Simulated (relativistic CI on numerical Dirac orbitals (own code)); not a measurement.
**Electric-dipole lines of Ac42+**

These numbers are calculated, not measured: Dirac-Coulomb-Breit CI, separate exchange-only KLI orbitals for each configuration, QED by a radiative potential, unscaled Slater integrals (own radial code, finite nucleus).

CI space (outside the closed core [Ar] 3d10): 4s2 4p6 4d10 4f, 4s2 4p6 4d9 4f2, 4s2 4p6 4d10 5s, 4s2 4p5 4d10 4f2, 4s2 4p6 4d10 5p, 4s 4p6 4d10 4f2, 4s2 4p4 4d10 4f3, 4s2 4p6 4d10 5d, 4s2 4p6 4d9 4f 5s, 4s2 4p6 4d8 4f2 5s, 4s2 4p6 4d10 5f, 4s2 4p6 4d9 5s2, 4s2 4p6 4d9 4f 5p, 4p6 4d10 4f3, 4s2 4p6 4d9 5s 5p, 4s2 4p6 4d10 5g. Levels of other configurations are missing.

```csv
λ vac (Å),Lower,Upper,A (s⁻¹),gf,Branching (%)
32.954,4s2 4p6 4d10 4f 2F°_5/2 [1],4s2 4p6 4d9 4f2 2F_5/2 [107],1.02e+13,9.97e+00,100.0
33.178,4s2 4p6 4d10 4f 2F°_5/2 [1],4s2 4p6 4d9 4f2 2D_3/2 [105],8.36e+12,5.52e+00,100.0
33.182,4s2 4p6 4d10 4f 2F°_7/2 [2],4s2 4p6 4d9 4f2 2D_5/2 [110],9.33e+12,9.24e+00,100.0
33.193,4s2 4p6 4d10 4f 2F°_7/2 [2],4s2 4p6 4d9 4f2 2F_7/2 [109],9.83e+12,1.30e+01,99.4
33.568,4s2 4p6 4d10 4f 2F°_5/2 [1],4s2 4p6 4d9 4f2 2D_3/2 [104],8.27e+11,5.59e-01,100.0
34.224,4s2 4p6 4d10 4f 2F°_7/2 [2],4s2 4p6 4d9 4f2 2G_9/2 [106],6.24e+12,1.10e+01,100.0
34.560,4s2 4p6 4d10 4f 2F°_5/2 [1],4s2 4p6 4d9 4f2 2G_7/2 [102],4.46e+11,6.39e-01,99.9
34.935,4s2 4p6 4d10 4f 2F°_5/2 [1],4s2 4p6 4d9 4f2 2G_7/2 [101],5.09e+12,7.45e+00,99.9
40.219,4s2 4p6 4d10 4f 2F°_5/2 [1],4s2 4p6 4d9 4f2 2P_3/2 [55],3.45e+11,3.35e-01,100.0
40.501,4s2 4p6 4d10 4f 2F°_7/2 [2],4s2 4p6 4d9 4f2 4P_5/2 [64],3.05e+11,4.50e-01,99.3
40.526,4s2 4p6 4d10 4f 2F°_5/2 [1],4s2 4p6 4d9 4f2 4H_7/2 [53],3.85e+11,7.59e-01,97.5
40.963,4s2 4p6 4d10 4f 2F°_7/2 [2],4s2 4p6 4d9 4f2 4F_9/2 [60],1.81e+11,4.54e-01,100.0
41.078,4s2 4p6 4d10 4f 2F°_7/2 [2],4s2 4p6 4d9 4f2 4F_7/2 [59],2.83e+11,5.73e-01,94.9
41.227,4s2 4p6 4d10 4f 2F°_5/2 [1],4s2 4p6 4d9 4f2 4G_5/2 [42],2.02e+11,3.09e-01,99.2
41.351,4s2 4p6 4d9 4f2 4F_7/2 [11],4s2 4p5 4d10 4f2 4D°_5/2 [124],5.24e+11,8.06e-01,27.2
41.523,4s2 4p6 4d9 4f2 4F_5/2 [4],4s2 4p5 4d10 4f2 4G°_7/2 [114],2.97e+11,6.15e-01,15.3
41.797,4s2 4p6 4d9 4f2 4I_15/2 [35],4s2 4p5 4d10 4f2 4H°_13/2 [138],9.90e+11,3.63e+00,49.4
41.864,4s2 4p6 4d9 4f2 4H_9/2 [7],4s2 4p5 4d10 4f2 4H°_9/2 [117],4.50e+11,1.18e+00,22.8
41.897,4s2 4p6 4d9 4f2 2K_15/2 [52],4s2 4p5 4d10 4f2 2I°_13/2 [150],1.02e+12,3.77e+00,51.5
41.900,4s2 4p6 4d9 4f2 2L_17/2 [36],4s2 4p5 4d10 4f2 2K°_15/2 [137],1.40e+12,5.89e+00,71.7
41.914,4s2 4p6 4d9 4f2 4G_5/2 [8],4s2 4p5 4d10 4f2 4F°_5/2 [118],4.66e+11,7.37e-01,23.9
41.929,4s2 4p6 4d9 4f2 4I_13/2 [24],4s2 4p5 4d10 4f2 4H°_11/2 [130],1.07e+12,3.40e+00,54.0
41.931,4s2 4p6 4d9 4f2 2K_13/2 [6],4s2 4p5 4d10 4f2 2I°_11/2 [115],1.45e+12,4.59e+00,73.6
41.937,4s2 4p6 4d9 4f2 4K_17/2 [22],4s2 4p5 4d10 4f2 4I°_15/2 [127],1.39e+12,5.88e+00,71.5
41.963,4s2 4p6 4d9 4f2 4G_7/2 [5],4s2 4p5 4d10 4f2 4G°_7/2 [114],5.89e+11,1.24e+00,30.3
41.980,4s2 4p6 4d9 4f2 4K_15/2 [16],4s2 4p5 4d10 4f2 4I°_13/2 [123],1.42e+12,5.25e+00,72.4
42.060,4s2 4p6 4d9 4f2 4F_9/2 [14],4s2 4p5 4d10 4f2 4G°_9/2 [121],3.92e+11,1.04e+00,20.3
42.076,4s2 4p6 4d9 4f2 4H_9/2 [17],4s2 4p5 4d10 4f2 2F°_7/2 [122],4.72e+11,1.00e+00,24.3
42.077,4s2 4p6 4d9 4f2 4F_3/2 [3],4s2 4p5 4d10 4f2 4G°_5/2 [113],6.85e+11,1.09e+00,35.6
42.134,4s2 4p6 4d9 4f2 4F_5/2 [4],4s2 4p5 4d10 4f2 4G°_5/2 [113],5.70e+11,9.10e-01,29.6
42.136,4s2 4p6 4d9 4f2 4I_11/2 [9],4s2 4p5 4d10 4f2 4H°_9/2 [117],1.05e+12,2.79e+00,53.1
42.151,4s2 4p6 4d9 4f2 4H_13/2 [20],4s2 4p5 4d10 4f2 4G°_11/2 [125],1.25e+12,4.01e+00,64.0
42.167,4s2 4p6 4d9 4f2 4F_9/2 [14],4s2 4p5 4d10 4f2 2G°_7/2 [120],5.09e+11,1.09e+00,25.9
42.183,4s2 4p6 4d9 4f2 2H_11/2 [26],4s2 4p5 4d10 4f2 2H°_9/2 [128],6.60e+11,1.76e+00,33.8
42.186,4s2 4p6 4d9 4f2 4G_5/2 [8],4s2 4p5 4d10 4f2 4D°_3/2 [116],7.02e+11,7.49e-01,36.2
42.206,4s2 4p6 4d9 4f2 4F_9/2 [41],4s2 4p5 4d10 4f2 4D°_7/2 [140],9.66e+11,2.06e+00,48.8
42.256,4s2 4p6 4d9 4f2 4H_13/2 [45],4s2 4p5 4d10 4f2 4G°_11/2 [142],1.02e+12,3.27e+00,51.9
42.318,4s2 4p6 4d9 4f2 4H_11/2 [32],4s2 4p5 4d10 4f2 4G°_9/2 [132],7.84e+11,2.11e+00,39.6
42.336,4s2 4p6 4d9 4f2 4H_9/2 [17],4s2 4p5 4d10 4f2 2G°_7/2 [120],6.78e+11,1.46e+00,34.5
42.424,4s2 4p6 4d9 4f2 4I_11/2 [9],4s2 4p5 4d10 4f2 2I°_11/2 [115],3.17e+11,1.03e+00,16.1
42.476,4s2 4p6 4d9 4f2 4G_7/2 [12],4s2 4p5 4d10 4f2 4F°_5/2 [118],8.13e+11,1.32e+00,41.6
42.477,4s2 4p6 4d9 4f2 2I_13/2 [37],4s2 4p5 4d10 4f2 2H°_11/2 [135],7.12e+11,2.31e+00,36.6
42.492,4s2 4p6 4d9 4f2 4H_11/2 [18],4s2 4p5 4d10 4f2 4G°_9/2 [121],8.58e+11,2.32e+00,44.5
42.546,4s2 4p6 4d9 4f2 4H_9/2 [7],4s2 4p5 4d10 4f2 4G°_7/2 [114],7.53e+11,1.63e+00,38.7
42.587,4s2 4p6 4d9 4f2 4G_7/2 [5],4s2 4p5 4d10 4f2 4G°_5/2 [113],3.63e+11,5.92e-01,18.9
```

Terms are leading LS components. Brackets give the number of a level in order of energy, since labels repeat. The list gives strong lines, with weight on those to low levels, without lines whose two gauges differ by over a factor of 2.5, among the lowest 200 of 1911 levels, so that lines to higher ones, which can be the strongest, are missing. Levels whose partners in the same complex of configurations lie outside the list can be far off, and so can their lines. Rates are taken at the computed energies, electric ones in the length gauge.

At this charge energies of transitions that change n are usually good to better than 1 %, and those within a shell (Δn = 0) to a few per cent.

LS names give the leading component of a level, which can be under half, so a name can repeat, a term be missing and a line seem to break the LS rules.

Timing: the calculation behind this took 1.2 s on one thread (processor not recorded).
